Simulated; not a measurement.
Single points on Mo(C6H5F)(CO)3 (C9H5FMoO3).

```yaml
crystal:
  periodic: [false, false, false]
  atoms:
    - {symbol: Mo, position_ang: [-0.032881, 0.007091, -0.703071]}
    - {symbol: C, position_ang: [1.364135, -0.297531, 1.176814]}
    - {symbol: F, position_ang: [2.671235, -0.582184, 1.203710]}
    - {symbol: C, position_ang: [0.961405, 1.067415, 1.177312]}
    - {symbol: C, position_ang: [-0.439165, 1.355217, 1.153263]}
    - {symbol: C, position_ang: [-1.406633, 0.306582, 1.201906]}
    - {symbol: C, position_ang: [-0.963534, -1.049302, 1.153261]}
    - {symbol: C, position_ang: [0.430019, -1.370762, 1.177438]}
    - {symbol: H, position_ang: [1.720820, 1.859709, 1.181155]}
    - {symbol: H, position_ang: [-0.769820, 2.403477, 1.130844]}
    - {symbol: H, position_ang: [-2.479092, 0.540379, 1.199866]}
    - {symbol: H, position_ang: [-1.700813, -1.864529, 1.131049]}
    - {symbol: H, position_ang: [0.790600, -2.407307, 1.181576]}
    - {symbol: C, position_ang: [1.526337, -0.324716, -1.869302]}
    - {symbol: O, position_ang: [2.474803, -0.525471, -2.519346]}
    - {symbol: C, position_ang: [-0.519489, 1.495443, -1.903465]}
    - {symbol: O, position_ang: [-0.820037, 2.394714, -2.585940]}
    - {symbol: C, position_ang: [-1.083993, -1.154219, -1.902464]}
    - {symbol: O, position_ang: [-1.723908, -1.853995, -2.584604]}
basis:
  gaussian: {orbitals: def2-SVP, initial_orbitals: start.molden}
hamiltonian: {xc: {text: "exchange = 0.95*pbe_x + 0.05*exact_x\ncorrelation = pbe_c"}}
scf: {omitted_lower_state_checks: [starts]}
output: {orbitals: {seedname: orbitals}}
```

The file start.molden holds the orbitals of an earlier run on this structure, at another level or in another basis.

```sh
$ dft run in.yaml --threads 2 --pin off --events-out ev --progress --plain --max-ram 22528MiB --backend cuda --devices 0, --max-vram 18GiB
```

Output, abridged:

```
Functional definition: unnamed
2592 factors; their error is unknown
mean field evaluation 1: about -20097.2948 eV, gradient 1.4e1 eV
mean field evaluation 2: about -20097.7376 eV, gradient 3.5e-1 eV
mean field evaluation 4: about -20097.6314 eV, gradient 1.4e-3 eV
mean field -20097.63142784 eV, -738.5743323092 hartree, gradient 1.7e-5 eV, S^2 0.000000; 0 other end points of the search recorded, 0 dependent functions left out
reference -20097.63149413 eV, -738.5743347453 hartree; 53, 53 occupied and 185, 185 virtual orbitals, 2592 factors
Total energy: -20097.63149413 eV, -738.5743347453 hartree
Checks for a lower state left out: starts
```

Hardware: 2 threads of AMD EPYC 7R13 on a shared host and a share (18 GiB) of an NVIDIA H100 80GB HBM3. Wall time 5.5 s, peak host memory 0.9 GiB.

First input, but with `hamiltonian: {xc: {text: "exchange = 0.90*pbe_x + 0.10*exact_x\ncorrelation = pbe_c"}}` (abridged; 3.3 s):

```
Functional definition: unnamed
mean field -20097.29757837 eV, -738.5620635676 hartree, gradient 1.1e-5 eV, S^2 0.000000
Total energy: -20097.29764069 eV, -738.5620658579 hartree
Checks for a lower state left out: starts
```

The first input with `gaussian: {orbitals: def2-TZVP, fitting: {mean_field: def2-universal-jkfit}, initial_orbitals: start.molden}`, `hamiltonian: {xc: pbe, dispersion: d4}`, `output: {forces: true, orbitals: {seedname: orbitals}}` (abridged; 3.8 s):

```
Functional definition: PBE
mean field -20119.23149580 eV, -739.3681201658 hartree, gradient 2.1e-5 eV, S^2 0.000000
Total energy: -20119.99179895 eV, -739.3960607913 hartree
Atom 0 force     0.001241     0.003377    -0.133459 eV/Å
Atom 1 force    -0.568081     0.124953    -0.024821 eV/Å
Atom 2 force     0.201322    -0.044626     0.023179 eV/Å
Atom 3 force     0.087037     0.017670     0.053358 eV/Å
Atom 4 force    -0.015159     0.033341     0.002308 eV/Å
Atom 5 force    -0.034537     0.008779     0.021145 eV/Å
Atom 6 force    -0.027903    -0.023162     0.003442 eV/Å
Atom 7 force     0.071916    -0.053493     0.053693 eV/Å
Atom 8 force    -0.231161    -0.223681    -0.010323 eV/Å
Atom 9 force     0.099969    -0.318322     0.000858 eV/Å
Atom 10 force     0.319156    -0.069422    -0.005936 eV/Å
Atom 11 force     0.224935     0.246140     0.000197 eV/Å
Atom 12 force    -0.116973     0.299822    -0.010263 eV/Å
Atom 13 force     0.347062    -0.071525    -0.266991 eV/Å
Atom 14 force    -0.392272     0.081189     0.261779 eV/Å
Atom 15 force    -0.116403     0.317325    -0.251476 eV/Å
Atom 16 force     0.125475    -0.360032     0.270327 eV/Å
Atom 17 force    -0.227590    -0.240549    -0.251754 eV/Å
Atom 18 force     0.251967     0.272216     0.264736 eV/Å
Dipole moment:    -0.241396     0.052424     1.139450 e Å
Checks for a lower state left out: starts
```

First input, but with `hamiltonian: {xc: pbe0, dispersion: d4}` (abridged; 2.1 s):

```
Functional definition: PBE0
mean field -20096.42836133 eV, -738.5301204303 hartree, gradient 1.3e-5 eV, S^2 0.000000
Total energy: -20097.08692789 eV, -738.5543223051 hartree
Checks for a lower state left out: starts
```

As the first input, with `hamiltonian: {xc: {text: "exchange = 0.85*pbe_x + 0.15*exact_x\ncorrelation = pbe_c"}}` (abridged; 4 s):

```
Functional definition: unnamed
mean field -20096.98612987 eV, -738.5506180461 hartree, gradient 1.1e-5 eV, S^2 0.000000
Total energy: -20096.98618828 eV, -738.5506201928 hartree
Checks for a lower state left out: starts
```

The first input with `hamiltonian: {xc: {text: "exchange = 0.65*pbe_x + 0.35*exact_x\ncorrelation = pbe_c"}}` (abridged; 2.3 s):

```
Functional definition: unnamed
mean field -20095.95462465 eV, -738.5127109287 hartree, gradient 9.2e-6 eV, S^2 0.000000
Total energy: -20095.95466779 eV, -738.5127125140 hartree
Checks for a lower state left out: starts
```

The first input with `gaussian: {orbitals: def2-TZVP, initial_orbitals: start.molden}`, `hamiltonian: {xc: pbe}`, `correlation: {method: rpa}` and without the key `output` (abridged; 6.5 s):

```
Functional definition: PBE
mean field -20119.22634376 eV, -739.3679308317 hartree, gradient 2.1e-6 eV, S^2 0.000000
13 core orbitals not correlated: weight in the atoms' cores, before any rotation towards them, 1.000 or more for the frozen orbitals, at most 0.000 for the correlated occupied ones
Total energy: -20125.50527315 eV, -739.5986772307 hartree
Checks for a lower state left out: starts
```

Geometry: PBE-D4/def2-SVP.

In the def2 sets Mo takes a core potential; there is no spin–orbit coupling. Correlated methods freeze 13 core orbitals; core or outer-core shells of Mo are correlated, in sets that lack core-valence functions. Single mean-field runs in def2-TZVP are fitted with def2-universal-jkfit.
